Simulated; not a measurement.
Species: Rf III. Configuration: [Hg] 5f14 6p5 7s2 7p1 (not the ground configuration). Calculated with a radial shooting solver on a logarithmic mesh with Libxc functionals: Dirac Kohn-Sham, PBE, spin-unpolarised, spherical densities, point nucleus; open shells fill j = l - 1/2 first.

Unscreened Slater integrals over Kohn-Sham orbitals (hartree). Large and small components are both included. Empty in this configuration: 7p3/2.

integral            value
F0(7p1/2,7p1/2)   0.28360
F0(7p1/2,7s1/2)   0.30334
G1(7p1/2,7s1/2)   0.20267
F0(7p1/2,5f7/2)   0.36211
G4(7p1/2,5f7/2)  0.016100
F0(7p1/2,5f5/2)   0.36287
G2(7p1/2,5f5/2)  0.017159
F0(7p1/2,7p3/2)   0.26026
G2(7p1/2,7p3/2)   0.13084
F0(7s1/2,7s1/2)   0.33009
F0(7s1/2,5f7/2)   0.41602
G3(7s1/2,5f7/2)  0.023161
F0(7s1/2,5f5/2)   0.41706
G3(7s1/2,5f5/2)  0.022099
F0(7s1/2,7p3/2)   0.27364
G1(7s1/2,7p3/2)   0.13609
F0(5f7/2,5f7/2)   0.96308
F2(5f7/2,5f7/2)   0.48117
F4(5f7/2,5f7/2)   0.31595
F6(5f7/2,5f7/2)   0.23275
F0(5f7/2,5f5/2)   0.97636
F2(5f7/2,5f5/2)   0.48793
F4(5f7/2,5f5/2)   0.32054
G2(5f7/2,5f5/2)   0.48690
G4(5f7/2,5f5/2)   0.31999
G6(5f7/2,5f5/2)   0.23583
F0(5f7/2,7p3/2)   0.31543
F2(5f7/2,7p3/2)  0.052322
G2(5f7/2,7p3/2)  0.013792
G4(5f7/2,7p3/2)  0.012403
F0(5f5/2,5f5/2)   0.99021
F2(5f5/2,5f5/2)   0.49542
F4(5f5/2,5f5/2)   0.32576
F0(5f5/2,7p3/2)   0.31601
F2(5f5/2,7p3/2)  0.050858
G2(5f5/2,7p3/2)  0.013314
G4(5f5/2,7p3/2)  0.011971
F0(7p3/2,7p3/2)   0.24348
F2(7p3/2,7p3/2)   0.13486

The run behind this took 0.26 s of wall time on one thread (processor not recorded).
